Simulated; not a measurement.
Consider the cleavage of the Si–B bond: `CN(C)B[SiH3]` + `N=C(O)F` → `O/C(F)=N/[SiH3]` + `BN(C)C`.

Computed with an electronic-structure code on PBE0-D4/def2-TZVP structures; ΔE is electronic, products minus reactants. CCSD(T)/CBS adds triple-zeta CCSD(T) − MP2 to the extrapolated MP2 energy (def2 sets, frozen cores). DFT in def2-TZVPP. B3LYP here is the variant with VWN-RPA as its local correlation; programs differ in this. Each species was taken in one conformer, which may not be the lowest.

```json
{"level": "PBE-D4", "ΔE (kJ/mol)": "-50.9", "difference from CCSD(T)/CBS": "15.1"}
{"level": "r2SCAN-D4", "ΔE (kJ/mol)": "-64.2", "difference from CCSD(T)/CBS": "1.8"}
{"level": "PBE0-D4", "ΔE (kJ/mol)": "-56.2", "difference from CCSD(T)/CBS": "9.8"}
{"level": "B3LYP-D4", "ΔE (kJ/mol)": "-68.2", "difference from CCSD(T)/CBS": "-2.2"}
{"level": "ωB97M-V", "ΔE (kJ/mol)": "-69.6", "difference from CCSD(T)/CBS": "-3.6"}
{"level": "PBE", "ΔE (kJ/mol)": "-52.6", "difference from CCSD(T)/CBS": "13.4"}
{"level": "PBE0", "ΔE (kJ/mol)": "-57.9", "difference from CCSD(T)/CBS": "8.1"}
{"level": "HF/def2-TZVPP", "ΔE (kJ/mol)": "-88.5", "difference from CCSD(T)/CBS": "-22.5"}
{"level": "MP2/def2-TZVPP", "ΔE (kJ/mol)": "-74.2", "difference from CCSD(T)/CBS": "-8.2"}
{"level": "SCS-MP2/def2-TZVPP", "ΔE (kJ/mol)": "-75.8", "difference from CCSD(T)/CBS": "-9.8"}
{"level": "CCSD/def2-TZVPP", "ΔE (kJ/mol)": "-66.9", "difference from CCSD(T)/CBS": "-0.9"}
{"level": "CCSD(T)/def2-TZVPP", "ΔE (kJ/mol)": "-64.3", "difference from CCSD(T)/CBS": "1.7"}
{"level": "MP2/def2-QZVPP", "ΔE (kJ/mol)": "-75.6", "difference from CCSD(T)/CBS": "-9.6"}
{"level": "SCS-MP2/def2-QZVPP", "ΔE (kJ/mol)": "-77.1", "difference from CCSD(T)/CBS": "-11.1"}
{"level": "HF/CBS(def2)", "ΔE (kJ/mol)": "-90.1", "difference from CCSD(T)/CBS": "-24.1"}
{"level": "CCSD/CBS(def2)", "ΔE (kJ/mol)": "-68.5", "difference from CCSD(T)/CBS": "-2.5"}
{"level": "CCSD(T)/CBS", "ΔE (kJ/mol)": "-66.0", "difference from CCSD(T)/CBS": "0"}
```

Largest T1 diagnostic among the species: 0.013.

From PBE to PBE0 (25 % exact exchange), in def2-TZVPP and without D4, ΔE moves by −5.3 kJ/mol. In def2-TZVPP, CCSD(T) changes the Hartree–Fock value by +24.2 kJ/mol (the triples alone add +2.6 kJ/mol) and MP2 changes it by +14.3 kJ/mol.

CCSD(T)/CBS has its own doubt, a few kJ/mol and more with outer-core shells, so smaller differences from it don't rank the levels.

Wall times of runs on species here (6 to 15 atoms): PBE-D4/def2-TZVPP single point (4 runs), 1.2 to 6.5 s each on 2 to 4 threads; r2SCAN-D4/def2-TZVPP single point (4 runs), 2.3 to 10 s each on 2 to 4 threads; B97M-V/def2-TZVPP single point (3 runs), 4.3 to 20 s each on 2 threads; wB97M-V/def2-TZVPP single point (4 runs), 4.7 to 23 s each on 2 to 4 threads; PBE0-D4/def2-TZVP relaxation (4 runs), 15 s to 2.5 min each on 2 to 4 threads; CCSD(T)/def2-TZVPP single point (4 runs), 21 s to 5.9 min each on 2 to 4 threads. They ran on various AMD EPYC, Arm Neoverse and Intel Xeon processors (where recorded). Some hosts were shared with other jobs. The program was a development build.
